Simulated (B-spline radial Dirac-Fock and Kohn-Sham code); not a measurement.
## 1s emission of Cm

System: the Cm atom, configuration [Rn] 5f7 6d1 7s2.

Calculated with a B-spline atomic structure program, using one-electron (LDA, Dirac) transition rates at Dirac-Fock energies.

```csv
line,multipole,energy (eV),width (meV),share (%),tabulated share (%)
K-L1,M1,103697.7,171,0.159,–
K-L2,E1,104577.4,32500,30.1,30.2
K-L3,E1,109259.8,51000,47.3,47.2
K-M1,M1,121884.1,55.1,0.0512,–
K-M2,E1,122282.7,5840,5.42,5.65
K-M3,E1,123382.7,11600,10.8,11.1
K-M4,E2,124002.5,227,0.211,–
K-M5,E2,124217.5,253,0.235,–
K-N1,M1,126537.9,16.4,0.0152,–
K-N2,E1,126720.6,1480,1.37,1.47
K-N3,E1,127016.0,3080,2.86,3.04
K-N4,E2,127305.2,69.0,0.0640,–
K-N5,E2,127358.7,77.1,0.0716,–
K-O2,E1,127915.1,373,0.346,–
K-O3,E1,127987.5,773,0.717,–
K-O4,E2,128100.2,15.3,0.0142,–
K-O5,E2,128111.1,17.0,0.0158,–
K-P2,E1,128198.7,66.6,0.0618,–
K-P3,E1,128210.9,125,0.116,–
```

The listed lines hold 100.0 % of the radiative rate. The radiative width is 108 eV in the length form and 110 eV in the velocity form; the two differ because the transition energies are not eigenvalue differences of the potential that gave the orbitals. Kα2/Kα1 is 0.637 and Kβ/Kα is 0.289; a single-potential model such as this gives Kβ/Kα some per cent low, since it omits exchange and overlap corrections. Tabulated shares: Scofield radiative rates as tabulated in xraylib 4.2.
